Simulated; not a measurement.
Which is lower?

Two relaxed structures of C3H5B, closed shell (PBE0-D4/def2-TZVP; forces vanish, vibrations not checked).

A:

```xyz
9
angstrom
B -0.2382 0.8398 -0.3358
C 0.7353 -0.2738 -0.5209
C 0.0121 -1.4419 0.0624
C -0.2322 -0.1537 0.7755
H -0.4519 1.9723 -0.6002
H 0.6097 -2.1926 0.5779
H 1.8189 -0.2487 -0.5789
H -0.8056 -1.8687 -0.5083
H 0.0274 -0.0264 1.8217
```

B:

```tsv
atom	x (Å)	y (Å)	z (Å)
B1	-0.5166	1.1696	-0.6549
C2	0.4894	0.1180	-0.1997
C3	0.0110	-1.3177	0.0982
C4	0.2658	-0.6256	1.1330
H5	-0.1882	2.0900	-1.3498
H6	-1.6615	1.0742	-0.3102
H7	1.5319	0.2024	-0.5129
H8	-0.2854	-2.2232	-0.3991
H9	0.3535	-0.4878	2.1953
```

Basis: def2-TZVPP; cores frozen in the correlated methods. B3LYP uses VWN-RPA correlation.

(1) Which structure is lower at CCSD(T), and by how much? (To be estimated.)

The T1 diagnostic stays at or below 0.011.

Results:

(1) The calculation gives: A, by 1.168 eV (electronic energy, against the other). By their contacts, A is C₃H₅B ([BH]1[CH]2[CH2][CH]12) and B is C₃H₅B ([BH2][CH]1[CH][CH]1).

All methods give the same order:

```tsv
method	E(B) − E(A) (eV)
PBE-D4	1.257
r2SCAN-D4	1.274
PBE0-D4	1.314
B3LYP-D4	1.073
wB97M-V	1.207
HF	0.989
MP2	1.254
CCSD	1.151
CCSD(T)	1.168
```

Labels in which every atom is bracketed show which atoms are joined, not bond orders.

For scale, one of the runs: CCSD(T)/def2-TZVPP, 194 basis functions, launched by `dft run in.yaml --threads 2 --pin off --events-out ev --progress --plain --max-ram 4352MiB`. Time: 48 s of wall clock on 2 CPU threads of an Arm Neoverse V1; the host was shared. Peak host memory: 2.3 GiB.
